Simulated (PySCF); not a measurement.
# Removing the step error of a finite difference

System: C₂H₁₀AlNO, singlet, at a GFN2-xTB geometry (such geometries of metal compounds can be far from the true shape). Level: CAMB3LYP/6-31G, polarisability (PySCF). Sums are taken with unrounded values, so a last digit can differ.

Second differences of the energy in a field along z gave a polarisability along z of 51.428 bohr³ at step 0.005 and 53.708 bohr³ at step 0.05 (atomic units).

**Question.** Extrapolate to zero step.

**Answer.** The leading error of a symmetric difference goes as h², so A(h) = A0 + c h². Then c = (53.708 - (51.428))/(0.05² - 0.005²) = 921 (atomic units) and A0 = 51.428 - c × 0.005² = 51.405 bohr³. The analytic value from the same program and level is 51.409 bohr³: the smaller step missed it by 0.019, the extrapolation by -0.004.
